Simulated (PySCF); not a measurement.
Intended: CaCl₂, charge -1, doublet, geometry from GFN2-xTB (such geometries of metal compounds can be far from the true shape) (a state made from the parent by changing its charge; the spin is typed, not shown lowest), HF/pcseg-1 (PySCF).

PySCF was given this input:
```python
from pyscf import gto, scf

mol = gto.M(
    atom='''
Ca    0.21041032   -0.79122363    0.00034680
Cl    1.53102219    0.90477583   -1.61871510
Cl   -1.77856375    0.02607551    1.61830710
''',
    basis='pcseg-1',
    charge=0,
    spin=1,
    verbose=4,
)

mf = scf.UHF(mol)
mf.kernel()
```

It wrote (shortened):

```
Traceback (most recent call last):
  File "input.py", line 3, in <module>
  File "site-packages/pyscf/gto/mole.py", line 119, in M
  File "site-packages/pyscf/gto/mole.py", line 2604, in build
  File "site-packages/pyscf/gto/mole.py", line 2392, in nelec
RuntimeError: Electron number 54 and spin 1 are not consistent
Note mol.spin = 2S = Nalpha - Nbeta, not 2S+1
```

Q: What went wrong, and how is it mended?

A: The charge was typed as 0. The program stops before any SCF cycle: `RuntimeError: Electron number 54 and spin 1 are not consistent`. Mend: charge=-1.
```diff
     basis='pcseg-1',
-    charge=0,
+    charge=-1,
     spin=1,
```
The mended run converges to -1595.82004 Eh.
